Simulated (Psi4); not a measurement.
A dimer, CH3F ··· Br- (SMILES CF and [Br-]) (charge -1); the first 5 atoms form monomer A.

```
6

C     -0.0662     0.0084    -0.0021
F      1.3112    -0.1671     0.0415
H     -0.5003    -0.3852     0.9179
H     -0.4624    -0.5298    -0.8642
H     -0.2823     1.0737    -0.0931
Br    -3.2789     0.4175    -0.1037
```

Question: What interaction energy does SAPT0/jun-cc-pVDZ, frozen core (Psi4) give, and which attractive term is the largest?

Answer: Total -32.75 kJ/mol: electrostatics -54.42, exchange 42.90, induction -12.28, dispersion -8.96. The most attractive term is electrostatics.
